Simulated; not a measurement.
# Strength of the C–In bond: C3H6ClIn → C3H5 + InHCl

Species: C3H6ClIn `C=C[CH2][InH][Cl]`, singlet; C3H5 `[CH2]C=C`, doublet; InHCl `[Cl][InH]`, doublet. 

Shapes, held fixed at every level: PBE0-D4/def2-TZVP. Flexible molecules stand in one conformer, not always the lowest. Programs: an electronic-structure code. The zero-point and thermal change to 298 K, harmonic and unscaled (PBE0-D4/def2-TZVP), is -12.7 kJ/mol.

Problem. Estimate ΔH(298 K) of this reaction.

Solution. B2PLYP/def2-TZVPP gives ΔH(298 K) = +181.8 kJ/mol; the levels span +68.7 to +229.8. The median of the levels is +182.6. Hartree–Fock misses the correlation of the pair that is broken and comes out low. No measured value is set beside it here. Spin contamination: C3H5 (⟨S²⟩ up to 0.95). Open shells run unrestricted unless RO is named. For atoms past krypton def2 sets carry core potentials with scalar relativity. Correlated rows may include outer-core shells of In, which these sets cover unevenly. Core time is wall time times threads, on shared x86 and Arm servers, and rough.

```
              level                    kind  ΔH(298 K) (kJ/mol) core time (sum over the molecules)
        HF/def2-SVP            Hartree–Fock               +68.7                                  –
      HF/def2-TZVPP            Hartree–Fock               +69.8                                  –
   SPW92/def2-TZVPP                     LDA              +229.8                               10 s
  PBE-D4/def2-TZVPP                     GGA              +183.4                               21 s
B3LYP-D4/def2-TZVPP           global hybrid              +170.2                               40 s
 PBE0-D4/def2-TZVPP           global hybrid              +184.8                               26 s
 wB97M-V/def2-TZVPP  range-separated hybrid              +198.7                               96 s
  B2PLYP/def2-TZVPP           double hybrid              +181.8                               47 s
```

Cost: 27 timed runs behind this (inputs of 3 to 11 atoms) took 0.65 s to 6.1 min of wall time each (median 4 s), on 2 to 4 threads of Arm Neoverse V1 (where recorded). Among them: PBE-D4/def2-TZVPP single point (3 runs), 1.4 to 3.5 s each; PBE0-D4/def2-TZVPP single point (3 runs), 1.4 to 4.5 s each; B3LYP-D4/def2-TZVPP single point (3 runs), 1.9 to 7.5 s each; wB97M-V/def2-TZVPP single point (3 runs), 6 to 17 s each; PBE0-D4/def2-TZVP vibrational analysis (3 runs), 14 s to 4 min each. Each time covers all that its run computed. Some hosts were shared, and the program was a development build.
